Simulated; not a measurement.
The uranium ion U89+, configuration [He] 2s1.

All-electron calculation, scalar-relativistic Kohn-Sham, LB94 model potential, spin-polarised, spherical densities, finite nucleus; open shells are filled with parallel spins first (spin-orbit coupling, left out, can overturn this in heavy ions); Fermi nuclear charge, rms radius 5.8571 fm. Program: a radial shooting solver on a logarithmic mesh with Libxc functionals.

Energy parts (Ry):
| part | energy |
|---|---|
| kinetic | 28867.8292 |
| electron-nucleus | -50791.7421 |
| Hartree | 393.1300 |
(The LB94 potential has no energy functional, so no total or exchange-correlation energy is given.)

Orbitals (lengths in bohr, moments of r in powers of bohr; <r^-3> diverges for s and p1/2; r(max) is where P^2 peaks; r(90%) holds 90 % of the orbital's charge):
orbital  occ.  eigenvalue (Ry)  r(90%)    r(max)  <r^-3>
1s up       1        -9506.211  0.0251  0.008110       -
1s down     1        -9504.720  0.0252  0.008114       -
2s up       1        -2419.730  0.0858   0.04710       -
2s down     0        -2420.753  0.0856   0.04702       -
2p up       0        -2163.858  0.0823   0.03967   53400
2p down     0        -2166.738  0.0821   0.03956   53650
3s up       0        -1033.928   0.189    0.1242       -
3s down     0        -1033.397   0.189    0.1242       -

The highest occupied level is 2s up at -32922 eV. The configuration is held as typed, so some empty levels lie below it. The spin density at the nucleus is 474429 e/bohr^3 (1s 3901, 2s 470528). Spin moment in Bohr magnetons: 1. The electron density at the nucleus is 6.13e+06 e/bohr^3 (large components only). The density falls to 0.001 e/bohr^3 at r = 0.22 bohr.

The calculation behind this took 0.06 s on one thread (processor not recorded).
